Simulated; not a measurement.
Nudged elastic band run: CH4CdO

The input (input.yaml):

```yaml
crystal:
  periodic: [false, false, false]
  atoms:
    - { symbol: C, position_ang: [-1.13393, 0.700517, -0.305026] }
    - { symbol: Cd, position_ang: [0.530378, -0.4379, 0.251685] }
    - { symbol: O, position_ang: [2.035463, -1.573892, 0.859709] }
    - { symbol: H, position_ang: [-1.960039, 0.052126, -0.590034] }
    - { symbol: H, position_ang: [-0.88869, 1.339187, -1.151387] }
    - { symbol: H, position_ang: [-1.457199, 1.330799, 0.520979] }
    - { symbol: H, position_ang: [2.874028, -1.410847, 0.414073] }
basis:
  gaussian: { orbitals: def2-mTZVP }
hamiltonian:
  xc: cam_b3lyp
  dispersion: d4
neb:
  order_check: false
  images: 7
  f_tol: 0.5
  max_iterations: 60
  final_atoms:
    - { symbol: C, position_ang: [-1.13705043, 0.698432, -0.30133473] }
    - { symbol: Cd, position_ang: [0.65363498, -0.32767876, 0.0464365] }
    - { symbol: O, position_ang: [2.390507, -1.25506227, 0.26857112] }
    - { symbol: H, position_ang: [-1.94383786, -0.0036509, -0.50177288] }
    - { symbol: H, position_ang: [-1.03498263, 1.3615989, -1.15811788] }
    - { symbol: H, position_ang: [-1.40543437, 1.29598631, 0.56758925] }
    - { symbol: H, position_ang: [2.47717431, -1.76963528, 1.07862761] }
  initial_path:
    images:
      - { positions_ang: [[-1.13393, 0.700517, -0.305026], [0.530378, -0.4379, 0.251685], [2.035463, -1.573892, 0.859709], [-1.960039, 0.052126, -0.590034], [-0.88869, 1.339187, -1.151387], [-1.457199, 1.330799, 0.520979], [2.874028, -1.410847, 0.414073]] }
      - { positions_ang: [[-1.10812819, 0.69271142, -0.31261943], [0.60569132, -0.41830737, 0.019705], [1.97441133, -1.56958464, 0.78409265], [-1.9231373, 0.01730491, -0.51239943], [-0.98931324, 1.35636619, -1.13505092], [-1.32477959, 1.28633542, 0.54963844], [2.76526668, -1.36483593, 0.60663269]] }
      - { positions_ang: [[-1.08232638, 0.68490584, -0.32021285], [0.68100463, -0.39871474, -0.212275], [1.91335966, -1.56527729, 0.7084763], [-1.88623561, -0.01751619, -0.43476486], [-1.08993649, 1.37354539, -1.11871483], [-1.19236017, 1.24187184, 0.57829787], [2.65650535, -1.31882486, 0.79919238]] }
      - { positions_ang: [[-1.05652457, 0.67710027, -0.32780628], [0.75631795, -0.3791221, -0.444255], [1.85230798, -1.56096993, 0.63285995], [-1.84933391, -0.05233728, -0.35713029], [-1.19055973, 1.39072458, -1.10237875], [-1.05994076, 1.19740826, 0.60695731], [2.54774403, -1.27281379, 0.99175207]] }
      - { positions_ang: [[-1.03072276, 0.66929469, -0.33539971], [0.83163127, -0.35952947, -0.67623501], [1.79125631, -1.55666258, 0.5572436], [-1.81243222, -0.08715837, -0.27949573], [-1.29118297, 1.40790377, -1.08604266], [-0.92752134, 1.15294468, 0.63561674], [2.4389827, -1.22680272, 1.18431176]] }
      - { positions_ang: [[-1.05730468, 0.67657902, -0.32688346], [0.7871322, -0.35156679, -0.49556713], [1.94106899, -1.4812625, 0.48507548], [-1.84528363, -0.06628151, -0.33506501], [-1.22713288, 1.39632756, -1.10406147], [-1.0469996, 1.18870509, 0.61860987], [2.44853061, -1.36251086, 1.15789072]] }
      - { positions_ang: [[-1.08388659, 0.68386334, -0.31836722], [0.74263312, -0.34360411, -0.31489925], [2.09088166, -1.40586242, 0.41290736], [-1.87813504, -0.04540464, -0.3906343], [-1.1630828, 1.38475134, -1.12208027], [-1.16647786, 1.2244655, 0.601603], [2.45807851, -1.498219, 1.13146968]] }
      - { positions_ang: [[-1.11046851, 0.69114767, -0.30985097], [0.69813405, -0.33564144, -0.13423137], [2.24069433, -1.33046235, 0.34073924], [-1.91098645, -0.02452777, -0.44620359], [-1.09903271, 1.37317512, -1.14009907], [-1.28595611, 1.2602259, 0.58459612], [2.46762641, -1.63392714, 1.10504865]] }
      - { positions_ang: [[-1.13705043, 0.698432, -0.30133473], [0.65363498, -0.32767876, 0.0464365], [2.390507, -1.25506227, 0.26857112], [-1.94383786, -0.0036509, -0.50177288], [-1.03498263, 1.3615989, -1.15811788], [-1.40543437, 1.29598631, 0.56758925], [2.47717431, -1.76963528, 1.07862761]] }
```

Command:

```bash
$ dft run input.yaml --threads 2 --pin off --max-ram 3072MiB --backend cpu --events-out ev --progress --plain --runs-dir out
```

Output, in part (warnings, iteration lines, the closing report on the highest movable image, with atoms numbered from 0):

```
NEB end point (image 0): max|allowed force component| = 1.179e-2 eV/Å (the criterion of neb.relax_end_points is 1.000e-1)
NEB end point (image 8): max|allowed force component| = 6.503e-3 eV/Å (the criterion of neb.relax_end_points is 1.000e-1)
NEB iter   1: max|band force component| = 1.629e1 eV/Å  barrier→ = 1.5097 eV  barrier← = 1.5098 eV  Δτ_max = 0.1879 Å  (236 SCF iters)
NEB iter   2: max|band force component| = 1.286e0 eV/Å  barrier→ = 0.6201 eV  barrier← = 0.6201 eV  Δτ_max = 0.1904 Å  (223 SCF iters)
NEB iter   3: max|band force component| = 6.136e-1 eV/Å  barrier→ = 0.4756 eV  barrier← = 0.4757 eV  Δτ_max = 0.2000 Å  (229 SCF iters)
NEB iter   4: max|band force component| = 7.708e-1 eV/Å  barrier→ = 0.2360 eV  barrier← = 0.2361 eV  Δτ_max = 0.1960 Å  (221 SCF iters)
NEB iter   5: max|band force component| = 5.684e-1 eV/Å  barrier→ = 0.1270 eV  barrier← = 0.1270 eV  Δτ_max = 0.1937 Å  (217 SCF iters)
NEB iter   6: max|band force component| = 4.021e-1 eV/Å  barrier→ = 0.0362 eV  barrier← = 0.0363 eV  CI = image 4  Δτ_max = 0.0000 Å  (407 SCF iters)
Total energy: -7713.32408826 eV, -283.4594319646 hartree
Atom 0 at    -1.121084     0.684435    -0.313747 Å, force     0.072518    -0.133825     0.131220 eV/Å
Atom 1 at     0.550376    -0.551023    -0.061905 Å, force    -0.046128     0.019934     0.109970 eV/Å
Atom 2 at     2.139011    -1.668123     0.360690 Å, force    -0.067302     0.146712    -0.019980 eV/Å
Atom 3 at    -2.028137     0.106196    -0.469886 Å, force    -0.001421     0.003401    -0.076926 eV/Å
Atom 4 at    -0.971756     1.370079    -1.139993 Å, force    -0.061526     0.067497    -0.088385 eV/Å
Atom 5 at    -1.234632     1.254685     0.607177 Å, force    -0.043563     0.065095    -0.047855 eV/Å
Atom 6 at     2.666234    -1.196260     1.017663 Å, force     0.147422    -0.168814    -0.008044 eV/Å
Dipole moment:    -0.258336     0.393489     0.045762 e Å
```

It converged. The threshold of 0.5 eV/Å is loose, so the images may lie well off the minimum-energy path. The order of the stationary point at the top wasn't checked.

Final band:

```csv
image,path coordinate (Å),energy (kcal/mol)
0,0.00,0.0
1,0.28,0.0
2,0.56,0.0
3,0.85,0.1
4,1.14,0.8
5,1.36,0.1
6,1.59,0.0
7,1.82,0.0
8,2.04,0.0
```

Time of the run: 97 s on 2 threads of Arm Neoverse V2 (shared host), peak memory 0.2 GiB.
